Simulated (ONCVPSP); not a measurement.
## Scattering properties, ONCV potential for hydrogen

```json
{
 "Element": "hydrogen",
 "Generator": "ONCVPSP 4.0.1",
 "Type": "optimised norm-conserving Vanderbilt (ONCV)",
 "Functional": "PBE",
 "Relativity": "scalar-relativistic",
 "Frozen core": "none",
 "Valence charge": "1",
 "Reference configuration": "1s0.5 (charge +0.5)",
 "Partial waves": "1s: rc 1.20 bohr, ncon 4, nbas 7, qcut 4.5 1/bohr, local; p scattering state at 0.27 Ha: rc 1.25 bohr, ncon 4, nbas 7, qcut 6.9 1/bohr, 2 projectors, debl 0.7 Ha",
 "Local potential": "the s channel",
 "Core correction": "none"
}
```

The phase is arctan(r·R′/R) of the radial function R(r), unwrapped; energies in Ha, scanned from -2 to 5 Ha. A pole is an energy at which the radial function vanishes at the test radius. The pseudo phase is shifted by a multiple of π to meet the all-electron one at the reference energy, and phase errors are pseudo minus all-electron; the curves can meet again beyond the range given. Levels narrower than the energy grid can be missing from the lists of poles.

Task: For each channel, where are the poles, and over which energies does the pseudopotential scatter like the atom?

Result:

```
channel  radius (bohr)  reference energy (Ha)  poles, all-electron  poles, pseudo  unbroken range about the reference energy with phases within 0.05 rad  phase error 1 Ha above the reference energy (rad)
      s           1.22                  -0.47                 1.15           1.22                                                              below 2.3                                             +0.007
      p           1.27                   0.27                 4.81           4.81                                                        the whole range                                             +0.000
```

Phases in the p channel:

```
E (Ha)  all-electron  pseudo
 -1.98         1.017   1.017
 -1.62         0.955   0.955
 -1.26         0.873   0.873
 -0.90         0.765   0.765
 -0.54         0.616   0.616
 -0.18         0.410   0.410
  0.18         0.136   0.136
  0.54        -0.191  -0.191
  0.90        -0.514  -0.514
  1.26        -0.778  -0.778
  1.62        -0.975  -0.975
  1.98        -1.118  -1.118
  2.34        -1.225  -1.225
  2.70        -1.306  -1.306
  3.06        -1.370  -1.370
  3.42        -1.423  -1.423
  3.78        -1.468  -1.468
  4.14        -1.507  -1.507
  4.50        -1.542  -1.542
  4.86        -1.575  -1.575
```

Timing: the ONCVPSP run behind this needed 0.78 s (wall time) on one thread (processor not recorded).
